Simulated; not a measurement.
A geometry optimisation was started from the structure below. C2H8AlN (intended: SMILES C[CH2][AlH][NH2]), torsions set: C1-C2-Al3-N4 = 180 deg, H5-C1-C2-Al3 = 60 deg, C2-Al3-N4-H11 = 180 deg.

```xyz
12

C     -0.6503     0.8399     1.6349
C      0.3244    -0.0565     0.8843
Al    -0.2019    -0.2599    -1.0350
N      0.8565    -1.3379    -2.2041
H     -1.6678     0.3973     1.5937
H     -0.6831     1.8485     1.1704
H     -0.3470     0.9334     2.6995
H      1.3435     0.3822     0.9275
H      0.3446    -1.0620     1.3549
H     -1.5034     0.4808    -1.5882
H      0.4011    -1.3006    -3.1432
H      1.7833    -0.8651    -2.2947
```
Charge 0, spin multiplicity 1.

Calculation: PBE0/def2-TZVP, restricted.

After 24 energy evaluations the energy has fallen by 11.7 kcal/mol and the intended bonds are there. The end point (C1): minimum. The set torsions now read 156, 57, 179°.

Final geometry:
```xyz
12

C     -0.5871     0.8989     1.6362
C      0.2520    -0.0899     0.8243
Al    -0.3006    -0.3205    -1.0433
N      0.8585    -0.8959    -2.2530
H     -1.6466     0.6282     1.6327
H     -0.5210     1.9134     1.2330
H     -0.2700     0.9489     2.6824
H      1.3099     0.1981     0.8501
H      0.2191    -1.0787     1.3018
H     -1.7752    -0.0289    -1.5610
H      0.6350    -1.0553    -3.2222
H      1.8257    -1.1181    -2.0811
```

Another start of this set ends 0.31 kcal/mol lower at this level (same bonds; that end against this one: another conformation, C–C–Al–N torsions 0° against 156°; Cs). Bonds are judged by distance (1.2 times the sum of covalent radii, 1.32 for bridging hydrogen, 1.5 where pieces are held stiffly; atoms across a flat four-ring of two O, N, S or halogen bridges, and doubly bridged s-block atoms, are not joined).
